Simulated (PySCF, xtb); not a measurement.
One start, two levels: Au2Cl2, start arrangement: trans-bent.

```xyz
4

Au    -0.4203    -0.8909    -0.9377
Au     0.4203     0.8909     0.9377
Cl    -0.6787    -3.1937    -0.3600
Cl     0.6787     3.1937     0.3600
```
Charge 0, spin multiplicity 1.

With GFN2-xTB (xtb) the first stationary point (very flat minimum (lowest mode 6i cm⁻¹; its symmetry is not resolved)) lies 13.69 kJ/mol below the start; the network of the start is kept, and the end is a trans-bent chain Cl–Au–Au–Cl; point group C2h.

**Question.** What does PBE-D3(BJ)/def2-SVP with def2 ECPs, restricted, density fitting in PySCF give from the same start?

**Answer.** The same connectivity: the first stationary point (minimum) lies 27.94 kJ/mol below the start; the network of the start is kept, and the end is a trans-bent chain Cl–Au–Au–Cl; point group C2h.
Distances (Å): Au1–Au2 2.575, Au1–Cl3 2.258, Au2–Cl4 2.258; angles (°): Au2–Au1–Cl3 135.1, Au1–Au2–Cl4 135.1. Spin–orbit coupling is left out, which matters for heavy atoms.
PBE-D3(BJ): Another start of this set ends 38.12 kJ/mol lower at this level (planar, 4 bonds (1 Au with 2 neighbours, 1 Au with 3 neighbours, 1 Cl with 1 neighbour, 1 Cl with 2 neighbours); Cs). Bonds are judged by distance (1.2 times the sum of covalent radii, 1.32 for bridging hydrogen, 1.5 where pieces are held stiffly; atoms across a flat four-ring of two O, N, S or halogen bridges, and doubly bridged s-block atoms, are not joined).
